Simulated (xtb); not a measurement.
xtb input:

```bash
xtb mol.xyz --gfn 1 --sp --chrg -1 --uhf 0
```
mol.xyz:
```
12

C      2.04205177    -0.33396203     0.55618850
C      1.17312820    -0.22762496    -0.44905678
C      0.12428123     0.70980036    -0.59108509
C     -1.19655319     0.59408667    -0.26517638
C     -1.75609379    -0.62622332     0.40700973
H      2.83212017    -1.09086277     0.57177971
H      2.03870921     0.31574137     1.45017553
H      0.39750806     1.61405311    -1.14553169
H     -1.89220269     1.36721785    -0.57785336
H     -1.70605695    -0.59965150     1.50588007
H     -2.80944667    -0.79164950     0.14537531
H     -1.18151645    -1.51130906     0.10289457
```

### Question
Predict the final energy.

### Answer
-14.43966 Eh (GFN1-xTB).
